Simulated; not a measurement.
Program: an electronic-structure code.

input.yaml

```yaml
crystal:
  lattice:
    - [8.033195, 0.0, 0.0]
    - [0.0, 8.033195, 0.0]
    - [0.0, 0.0, 8.033195]
  atoms:
    - { symbol: C, position: [0.55355027, 0.7795029, 0.45262095] }
    - { symbol: O, position: [0.48684103, 0.74062187, 0.32611534] }
    - { symbol: O, position: [0.63343717, 0.81103042, 0.57186605] }
    - { symbol: C, position: [0.31743344, 0.81079187, 0.84818259] }
    - { symbol: O, position: [0.3187638, 0.92798315, 0.93529405] }
    - { symbol: O, position: [0.31311431, 0.68901794, 0.77184296] }
    - { symbol: C, position: [0.65955894, 0.30974176, 0.41340318] }
    - { symbol: O, position: [0.55736555, 0.20544882, 0.41140674] }
    - { symbol: O, position: [0.7607841, 0.41464213, 0.40938277] }
    - { symbol: C, position: [0.36347696, 0.33965276, 0.82297262] }
    - { symbol: O, position: [0.22447231, 0.31185716, 0.86979923] }
    - { symbol: O, position: [0.49380493, 0.37504829, 0.77722994] }
    - { symbol: C, position: [0.77762307, 0.07644887, 0.011088] }
    - { symbol: O, position: [0.82216256, 0.06284285, 0.1483572] }
    - { symbol: O, position: [0.71495813, 0.09341956, -0.12482716] }
    - { symbol: C, position: [0.15451908, 0.51337913, 0.29357087] }
    - { symbol: O, position: [0.0589363, 0.62165793, 0.30794982] }
    - { symbol: O, position: [0.2285003, 0.39157403, 0.25967851] }
    - { symbol: H, position: [0.95354266, 0.79624998, 1.0137366] }
    - { symbol: H, position: [0.9676358, 0.88260781, 0.99758372] }
    - { symbol: H, position: [0.15840076, 1.049296, 0.21519025] }
    - { symbol: H, position: [0.20670692, 0.9779308, 0.24900317] }
    - { symbol: H, position: [0.92284592, 0.03116731, 0.48239611] }
    - { symbol: H, position: [0.86748674, -0.00654107, 0.54195148] }
    - { symbol: H, position: [0.83863039, 0.39923317, 0.79071115] }
    - { symbol: H, position: [0.85543463, 0.48988017, 0.76336925] }
    - { symbol: H, position: [0.65208652, 0.62983504, -0.02564331] }
    - { symbol: H, position: [0.56738956, 0.6371243, 0.0112479] }
    - { symbol: H, position: [0.02243428, 1.08789326, 0.86659304] }
    - { symbol: H, position: [0.08505168, 1.11130464, 0.93573353] }
basis:
  ecutwfc: 420.0
kpoints:
  mp_grid: { grid: [1, 1, 1] }
hamiltonian:
  xc: pbe
  dispersion: d3bj
scf:
  occupations: { method: fermi_dirac, width: 0.02 }
  lower_state_search: "off"
  max_iter: 51
md:
  timestep: 0.5
  n_steps: 25
  ensemble: nvt_langevin
  temperature: 500.0
  initial_velocities: maxwell_boltzmann
  seed: 66493
  friction: 0.005
  pressure: 1.0
```

Run as:

```bash
$ dft run input.yaml --threads 1 --pin off --max-ram 3072MiB --backend cpu --events-out ev --progress --plain --runs-dir out
```

**Question.** What does the program answer?

**Answer.** The program refused the input.

```
Error: invalid value for `md.pressure`: only applies to ensemble: npt_langevin — drop it or switch ensemble
```

Run time: the PBE-D3(BJ) dynamics run behind this (30 atoms in its input) lasted 0.03 s of wall time on one thread of Arm Neoverse V1. The host was shared with other jobs. The program was a development build.
